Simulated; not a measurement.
Input: A basis named .json is the Basis Set Exchange file of that set.

Input:
```yaml
crystal:
  periodic: [false, false, false]
  atoms:
    - {symbol: Si, position_ang: [-0.11768637, -0.23258415, -0.42092870]}
    - {symbol: Cl, position_ang: [2.20991103, 0.08069754, 0.41486555]}
    - {symbol: Cl, position_ang: [-2.14588497, 0.04289548, 0.01045670]}
    - {symbol: H, position_ang: [0.45605235, 0.93973109, 0.48026969]}
    - {symbol: H, position_ang: [0.10311367, 0.21536551, -1.81774620]}
basis:
  gaussian:
    orbitals: cc-pV_T+d_Z.json
magnetization: {spin_polarized: true, initial_magnetization: 2}
correlation: {method: ccsd_t, electrons: outside_noble_gas}
```

**Question.** Which total energy does the run end on?

**Answer.** -1209.65746 Eh (CCSD(T)/cc-pV(T+d)Z). The basis has 145 functions.
